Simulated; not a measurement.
All-electron atom: W4+ in [Xe] 4f14 5d2.

Method: Dirac Kohn-Sham, exchange-only PBE, spin-unpolarised, spherical densities, finite nucleus; open shells fill j = l - 1/2 first; Fermi nuclear charge, rms radius 5.3658 fm; computed with a radial shooting solver on a logarithmic mesh with Libxc functionals.

Energy parts (hartree):
total: -16155.8989
kinetic: 18198.4194
electron-nucleus: -40245.6648
Hartree: 6210.8189
exchange: -319.4724

Orbitals (lengths in bohr, moments of r in powers of bohr):
1s1/2: occ. 2; eigenvalue (hartree) -2550.974; <r^2> 0.0004632
2s1/2: occ. 2; eigenvalue (hartree) -441.2996; <r^2> 0.007063
2p1/2: occ. 2; eigenvalue (hartree) -422.1677; <r^2> 0.005042
2p3/2: occ. 4; eigenvalue (hartree) -372.4542; <r^2> 0.006242
3s1/2: occ. 2; eigenvalue (hartree) -102.8042; <r^2> 0.04614
3p1/2: occ. 2; eigenvalue (hartree) -94.26251; <r^2> 0.04232
3p3/2: occ. 4; eigenvalue (hartree) -83.51276; <r^2> 0.04891
3d3/2: occ. 4; eigenvalue (hartree) -69.09719; <r^2> 0.03792
3d5/2: occ. 6; eigenvalue (hartree) -66.75896; <r^2> 0.03972
4s1/2: occ. 2; eigenvalue (hartree) -22.41892; <r^2> 0.2283
4p1/2: occ. 2; eigenvalue (hartree) -18.87316; <r^2> 0.2355
4p3/2: occ. 4; eigenvalue (hartree) -16.38135; <r^2> 0.2709
4d3/2: occ. 4; eigenvalue (hartree) -10.55037; <r^2> 0.2955
4d5/2: occ. 6; eigenvalue (hartree) -10.09123; <r^2> 0.3089
5s1/2: occ. 2; eigenvalue (hartree) -4.41809; <r^2> 1.262
5p1/2: occ. 2; eigenvalue (hartree) -3.35566; <r^2> 1.520
5p3/2: occ. 4; eigenvalue (hartree) -2.98128; <r^2> 1.775
4f5/2: occ. 6; eigenvalue (hartree) -2.79488; <r^2> 0.4510
4f7/2: occ. 8; eigenvalue (hartree) -2.71241; <r^2> 0.4656
5d3/2: occ. 2; eigenvalue (hartree) -1.57492; <r^2> 3.180
5d5/2: occ. 0; eigenvalue (hartree) -1.53619; <r^2> 3.332
6s1/2: occ. 0; eigenvalue (hartree) -1.38384; <r^2> 6.871
6p1/2: occ. 0; eigenvalue (hartree) -1.12081; <r^2> 8.799
6p3/2: occ. 0; eigenvalue (hartree) -1.05498; <r^2> 9.816
5f5/2: occ. 0; eigenvalue (hartree) -0.62651; <r^2> 13.45
5f7/2: occ. 0; eigenvalue (hartree) -0.62495; <r^2> 13.55

The highest occupied level is 5d3/2 at -42.856 eV. Summed over all electrons, <r^2> = 31.31 bohr^2, which gives a Langevin (diamagnetic) susceptibility term of -24.8 x 10^-6 cm^3/mol. The electron density at the nucleus is 1.424e+06 e/bohr^3. For comparison, the ionisation energy in NIST's Atomic Spectra Database is 51.6 eV (semi-empirical). In exact Kohn-Sham theory the highest level is minus the ionisation energy, but local and semilocal functionals leave it too shallow, through self-interaction and a potential that decays too fast; potentials with the right tail come closer. The density falls to 0.001 e/bohr^3 at r = 3.17 bohr.

Beside tabulated values, note that spin-unpolarised runs miss the spin-polarisation part of the exchange energy of open shells.

Run time: the run behind this took 0.17 s of wall time on one thread (processor not recorded).
